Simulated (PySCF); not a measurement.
Isomers of C8H7N.

All values: PBE0/pcSseg-1 (PySCF) at GFN2-xTB geometries, gas phase, one conformer each.

Problem. Rank by the highest Hirshfeld charge on any atom, lowest value first.
A. `[CH:1]#[C:2]/[C:3]([CH3:4])=[C:5](\[C:6]#[N:7])[CH:8]=[CH2:9]` with C3–C5–C8–C9 180°
B. `C=CC#Cn1cccc1`
C. 3-aminophenylacetylene (`C#Cc1cccc(N)c1`)
D. ortho-tolunitrile (`c1c(C#N)c(ccc1)C`)

Solution. B (+0.061 e), D (+0.080 e), A (+0.102 e), C (+0.132 e).

Problem. Rank by HOMO energy, highest first.
A. `CC1=CC=CC=C1C#N` (ortho-tolunitrile)
B. `c1ccn2cccc2c1`
C. `[CH:1]#[C:2][CH2:3][c:4]1[cH:5][cH:6][n:7][cH:8][cH:9]1` with C2–C3–C4–C5 91°
D. `C#Cc1cccc(N)c1` (3-aminophenylacetylene)
E. `[CH2:1]=[C:2]1[CH:3]=[CH:4]/[C:5]1=[CH:6]/[CH2:7][C:8]#[N:9]` with C5–C6–C7–C8 114°
F. `N#CC1=CC=CC12CC2`

Solution. B (-5.51 eV), D (-6.07 eV), F (-6.85 eV), E (-7.08 eV), C (-7.39 eV), A (-7.63 eV).

Problem. Rank by the lowest Hirshfeld charge on any atom, lowest value first.
A. `[CH:1]#[C:2]/[C:3]([CH3:4])=[C:5](\[C:6]#[N:7])[CH:8]=[CH2:9]` with C3–C5–C8–C9 180°
B. `C=CC#Cn1cccc1`
C. 3-aminophenylacetylene (`C#Cc1cccc(N)c1`)
D. `[CH2:1]=[C:2]1[CH:3]=[CH:4]/[C:5]1=[CH:6]/[CH2:7][C:8]#[N:9]` with C5–C6–C7–C8 114°
E. `C#CC1=CN=C(C)C=C1`
F. `c1ccn2c(ccc2)c1`

Solution. D (-0.233 e), A (-0.212 e), C (-0.194 e), E (-0.156 e), F (-0.108 e), B (-0.088 e).

All values together:

| SMILES | μ (D) | HOMO (eV) | LUMO (eV) | lowest IAO charge (e) | highest IAO charge (e) | lowest Hirshfeld charge (e) | highest Hirshfeld charge (e) |
| --- | --- | --- | --- | --- | --- | --- | --- |
| c1ccn2cccc2c1 | 1.19 | -5.51 | -0.74 | -0.245 (C) | +0.163 (H) | -0.108 (C) | +0.062 (H) |
| C=CC=C=C/C=C/C#N | 5.20 | -7.34 | -2.07 | -0.306 (C) | +0.177 (H) | -0.224 (N) | +0.072 (C) |
| Cc1ccccc1C#N | 4.27 | -7.63 | -1.52 | -0.431 (C) | +0.169 (H) | -0.221 (N) | +0.080 (C) |
| C#Cc1ccc(C)nc1 | 1.85 | -7.01 | -1.21 | -0.438 (C) | +0.205 (H) | -0.156 (N) | +0.094 (H) |
| Cc1cccc(C#N)c1 | 4.95 | -7.64 | -1.52 | -0.427 (C) | +0.169 (H) | -0.223 (N) | +0.077 (C) |
| C#C/C(C)=C(\C#N)C=C | 4.21 | -6.92 | -2.34 | -0.427 (C) | +0.211 (H) | -0.212 (N) | +0.102 (H) |
| C#CCc1ccncc1 | 2.20 | -7.39 | -0.84 | -0.280 (N) | +0.202 (H) | -0.166 (N) | +0.092 (H) |
| C#Cc1cccc(N)c1 | 2.27 | -6.07 | -0.81 | -0.507 (N) | +0.268 (H) | -0.194 (N) | +0.132 (H) |
| C=C1C=C(C)C(C#N)=C1 | 4.80 | -6.92 | -2.68 | -0.433 (C) | +0.170 (H) | -0.219 (N) | +0.077 (C) |
| C=CC#Cn1cccc1 | 0.56 | -6.40 | -1.00 | -0.300 (C) | +0.171 (H) | -0.088 (C) | +0.061 (H) |
| N#CC1=CC=CC12CC2 | 4.46 | -6.85 | -1.82 | -0.261 (C) | +0.170 (H) | -0.230 (N) | +0.072 (C) |
| C=C1C=C/C1=C/CC#N | 4.38 | -7.08 | -1.28 | -0.341 (C) | +0.186 (H) | -0.233 (N) | +0.083 (C) |

Conformers: `[CH2:1]=[CH:2][CH:3]=[C:4]=[CH:5]/[CH:6]=[CH:7]/[C:8]#[N:9]` with C1–C2–C3–C4 180°, C4–C5–C6–C7 180°; `[CH:1]#[C:2]/[C:3]([CH3:4])=[C:5](\[C:6]#[N:7])[CH:8]=[CH2:9]` with C3–C5–C8–C9 180°; `[CH:1]#[C:2][CH2:3][c:4]1[cH:5][cH:6][n:7][cH:8][cH:9]1` with C2–C3–C4–C5 91°; `[CH2:1]=[C:2]1[CH:3]=[CH:4]/[C:5]1=[CH:6]/[CH2:7][C:8]#[N:9]` with C5–C6–C7–C8 114°.

Cost: 12 timed runs behind this (PBE0/pcSseg-1 NMR shielding; inputs of 16 atoms) took 21 to 83 s of wall time each (median 27 s), on one thread of various Arm Neoverse and Intel Xeon processors (where recorded). Some hosts were shared with other jobs, which can slow a run.
